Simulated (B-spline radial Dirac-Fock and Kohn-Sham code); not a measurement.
## Core-level shifts of darmstadtium with charge state

These are calculated numbers from a radial finite-basis atomic code; the model is ΔSCF Dirac-Fock with Breit, self-energy and vacuum polarisation, finite nucleus, configuration average. Each ion is free and in its tabulated ground configuration. No correlation.

Reference: Ds⁹⁷⁺, [Ne] 3s2 3p1, with 1s 192839.4 eV. Shifts from it, in eV (a dash: the subshell is empty, belongs to an open shell averaged over j, or its hole state is left out as unreliable):

| ion | configuration | 1s |
| --- | --- | --- |
| Ds⁹⁸⁺ | [Ne] 3s2 | +366.4 |
| Ds⁹⁹⁺ | [Ne] 3s1 | – |
| Ds¹⁰⁰⁺ | [He] 2s2 2p6 | +1116.8 |
| Ds¹⁰¹⁺ | [He] 2s2 2p5 | +1992.6 |
| Ds¹⁰²⁺ | [He] 2s2 2p4 | +2875.7 |
| Ds¹⁰³⁺ | [He] 2s2 2p3 | ? |
| Ds¹⁰⁴⁺ | [He] 2s2 2p2 | +4663.9 |
| Ds¹⁰⁵⁺ | [He] 2s2 2p1 | +5569.0 |
| Ds¹⁰⁶⁺ | [He] 2s2 | +6481.6 |
| Ds¹⁰⁸⁺ | 1s2 | +8277.4 |
| Ds¹⁰⁹⁺ | 1s1 | +11535.4 |

Q: Give the missing shifts for Ds¹⁰³⁺.

A: 1s +3766.1 (eV).
